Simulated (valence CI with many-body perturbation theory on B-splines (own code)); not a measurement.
## Sg XCIII: electric-dipole lines

Method: relativistic CI+MBPT: four valence electrons over a frozen Dirac-Fock core [Ne], a basis of 11 s, 11 p, 10 d, 8 f, 5 g, 2 h functions for each j, with the one-electron correlation potential Σ1 (screened to all orders), the two-electron term Σ2, the three-electron term Σ3, Breit, model QED; selected single and double excitations, second order for the rest, scaled by the run's own slope (own B-spline code, finite nucleus).

No measured spectrum was set against this ion. As an estimate, large intervals hold to a few tenths of a per cent, small ones and those within an open d or f shell to about a per cent. Among the levels kept, up to 700 cm⁻¹ of a level comes from second order outside the variational space, and about a tenth of that is noise between levels of different J, which matters for small intervals.

Lines 151 to 200 of 514 in falling wavelength, among levels below 584.38 Ry, chosen from the strongest by gf and those to the six lowest levels. Wavelengths and rates use the calculated energies. Electric multipoles are in the length gauge, E1 and E2 with the static RPA response of the core. Weak lines are less certain than strong ones. Lines between different terms over intervals too small for the method are left out, as are lines whose strength nearly cancels. The highest levels of a list are the least certain.

Levels are named by their leading jj configuration (3d3/2^4 stands for four electrons in 3d with j = 3/2), which in mixed levels can hold well under half, so a name can repeat and another be missing. Letters in brackets count levels of one name in rising energy.

```tsv
λ vac (nm)	Upper	Lower	A (s⁻¹)	S (a.u.)
1.505	(3s 3p1/2 3d5/2^2) J=5	(3s 3p1/2 3p3/2 3d5/2) J=5	1.11e+12	2.06e-02
1.503	(3s 3p3/2^2 3d5/2) J=3 [c]	(3s 3p3/2^3) J=2	3.04e+12	3.57e-02
1.496	(3p1/2^2 3d5/2^2) J=4	(3s 3p1/2 3d3/2 3d5/2) J=4 [a]	4.77e+11	7.10e-03
1.496	(3s 3p3/2^2 3d5/2) J=2 [b]	(3s 3p3/2^3) J=2	6.20e+11	5.13e-03
1.495	(3s 3p1/2 3d3/2 3d5/2) J=4 [d]	(3s 3p1/2 3p3/2 3d3/2) J=3 [b]	8.20e+11	1.22e-02
1.495	(3p1/2^2 3d3/2 3d5/2) J=3	(3s 3p1/2 3d3/2^2) J=2 [a]	5.05e+11	5.83e-03
1.495	(3s 3p1/2 3d5/2^2) J=1 [a]	(3s 3p1/2 3p3/2 3d5/2) J=1 [a]	1.20e+12	5.95e-03
1.494	(3s 3p1/2^2 3d5/2) J=2	(3s 3p1/2^2 3p3/2) J=2	2.93e+11	2.41e-03
1.490	(3s 3p1/2 3d5/2^2) J=4 [a]	(3s 3p1/2 3p3/2 3d5/2) J=4 [a]	1.20e+12	1.76e-02
0.6652	(3s^2 3p3/2^2) J=2	(3s^2 3p1/2 3d3/2) J=2	1.02e+10	7.44e-06
0.6637	(3s^2 3p3/2^2) J=2	(3s 3p1/2^2 3p3/2) J=1	8.58e+10	6.19e-05
0.6525	(3s^2 3p3/2^2) J=0	(3s 3p1/2^2 3p3/2) J=1	7.81e+10	1.07e-05
0.6524	(3s^2 3p3/2^2) J=2	(3s 3p1/2^2 3p3/2) J=2	2.84e+10	1.95e-05
0.5124	(3s 3p3/2 3d3/2^2) J=3 [a]	(3s 3p1/2 3p3/2 3d3/2) J=2 [f]	5.17e+12	2.40e-03
0.5094	(3s 3p3/2^2 3d5/2) J=4 [a]	(3s^2 3p3/2 3d5/2) J=3	1.13e+13	6.63e-03
0.5080	(3p1/2 3p3/2 3d3/2^2) J=3	(3s 3p1/2 3d3/2^2) J=2 [b]	4.57e+12	2.07e-03
0.5056	(3s 3p3/2^2 3d3/2) J=3 [a]	(3s^2 3p3/2 3d3/2) J=2	1.54e+13	6.87e-03
0.5054	(3s 3p3/2^2 3d5/2) J=0	(3s^2 3p3/2 3d5/2) J=1	2.46e+13	1.57e-03
0.5043	(3s 3p1/2 3p3/2 3d3/2) J=2 [a]	(3s^2 3p1/2 3d3/2) J=2	1.49e+12	4.71e-04
0.5035	(3s 3p1/2 3p3/2^2) J=2 [a]	(3s^2 3p1/2 3p3/2) J=2	2.23e+11	7.03e-05
0.5035	(3s 3p1/2 3p3/2 3d3/2) J=2 [a]	(3s 3p1/2^2 3p3/2) J=1	1.06e+12	3.34e-04
0.5032	(3s 3p3/2 3d3/2^2) J=2 [a]	(3s 3p1/2 3p3/2 3d3/2) J=1 [d]	1.47e+13	4.63e-03
0.5028	(3s 3p1/2 3p3/2 3d5/2) J=2 [a]	(3s^2 3p1/2 3d5/2) J=2	8.34e+12	2.61e-03
0.5022	(3s 3p1/2 3p3/2 3d3/2) J=1 [a]	(3s^2 3p1/2 3d3/2) J=2	8.25e+11	1.55e-04
0.5020	(3s 3p3/2^2 3d3/2) J=2 [b]	(3s^2 3p3/2 3d3/2) J=1	1.39e+13	4.35e-03
0.5020	(3s 3p1/2 3p3/2 3d3/2) J=0	(3s 3p1/2^2 3p3/2) J=1	4.81e+11	3.00e-05
0.5010	(3s 3p3/2^2 3d5/2) J=5	(3s^2 3p3/2 3d5/2) J=4	2.28e+13	1.56e-02
0.5010	(3s 3p1/2 3p3/2^2) J=2 [a]	(3s^2 3p1/2 3p3/2) J=1	1.52e+13	4.71e-03
0.5005	(3p1/2 3p3/2^2 3d3/2) J=1 [a]	(3s 3p1/2 3p3/2 3d3/2) J=1 [c]	7.85e+12	1.46e-03
0.5005	(3s 3p1/2 3p3/2 3d3/2) J=2 [d]	(3s^2 3p1/2 3d3/2) J=1	9.00e+12	2.79e-03
0.5003	(3s 3p1/2 3p3/2 3d3/2) J=3 [a]	(3s^2 3p1/2 3d3/2) J=2	9.78e+11	4.23e-04
0.4999	(3s 3p3/2^2 3d5/2) J=4 [a]	(3s^2 3p3/2 3d5/2) J=4	1.58e+13	8.77e-03
0.4997	(3s 3p3/2 3d3/2^2) J=3 [a]	(3s 3p1/2 3p3/2 3d3/2) J=2 [e]	2.67e+13	1.15e-02
0.4995	(3p1/2 3p3/2^2 3d3/2) J=1 [a]	(3s 3p1/2 3p3/2 3d3/2) J=1 [b]	2.37e+13	4.38e-03
0.4993	(3p1/2 3p3/2^2 3d3/2) J=3	(3s 3p1/2 3p3/2 3d3/2) J=2 [d]	5.13e+12	2.21e-03
0.4991	(3s 3p3/2^2 3d3/2) J=4	(3s^2 3p3/2 3d3/2) J=3	4.03e+13	2.23e-02
0.4990	(3p1/2 3p3/2^2 3d3/2) J=0	(3s 3p1/2 3p3/2 3d3/2) J=1 [c]	6.13e+13	3.76e-03
0.4979	(3s 3p3/2^2 3d3/2) J=1 [a]	(3s 3p1/2 3p3/2^2) J=1 [b]	2.45e+13	4.48e-03
0.4976	(3s 3p1/2 3p3/2 3d5/2) J=3 [b]	(3s^2 3p1/2 3d5/2) J=3	7.75e+12	3.30e-03
0.4971	(3s 3p1/2 3p3/2^2) J=3	(3s^2 3p1/2 3p3/2) J=2	1.05e+13	4.44e-03
0.4971	(3p1/2 3p3/2^2 3d3/2) J=3	(3s 3p1/2 3p3/2 3d3/2) J=3 [c]	4.79e+12	2.03e-03
0.4970	(3p1/2 3p3/2^2 3d3/2) J=4	(3s 3p1/2 3p3/2 3d3/2) J=3 [c]	1.10e+13	6.02e-03
0.4969	(3s 3p1/2 3p3/2 3d3/2) J=2 [a]	(3s 3p1/2^2 3p3/2) J=2	6.16e+10	1.87e-05
0.4961	(3p1/2 3p3/2^2 3d3/2) J=2 [a]	(3s 3p1/2 3p3/2 3d3/2) J=2 [c]	1.91e+13	5.74e-03
0.4960	(3s 3p1/2 3p3/2 3d5/2) J=4 [b]	(3s^2 3p1/2 3d5/2) J=3	5.31e+12	2.88e-03
0.4957	(3p1/2 3p3/2 3d3/2^2) J=3	(3p1/2^2 3p3/2 3d3/2) J=3	5.14e+12	2.16e-03
0.4955	(3p1/2 3p3/2^2 3d3/2) J=1 [b]	(3s^2 3d3/2^2) J=0 [a]	3.15e+13	5.68e-03
0.4952	(3p1/2 3p3/2 3d3/2^2) J=2	(3p1/2^2 3p3/2 3d3/2) J=1	4.81e+12	1.44e-03
0.4951	(3s 3p3/2^2 3d3/2) J=1 [b]	(3s^2 3p3/2 3d3/2) J=2	3.05e+13	5.49e-03
0.4950	(3p1/2 3p3/2 3d3/2^2) J=4	(3p1/2^2 3p3/2 3d3/2) J=3	6.19e+13	3.33e-02
```

The run behind this needed 2.2 min of wall time on one thread of AMD EPYC 7R43 (Zen 3). The host was shared with other jobs, which can slow a run.
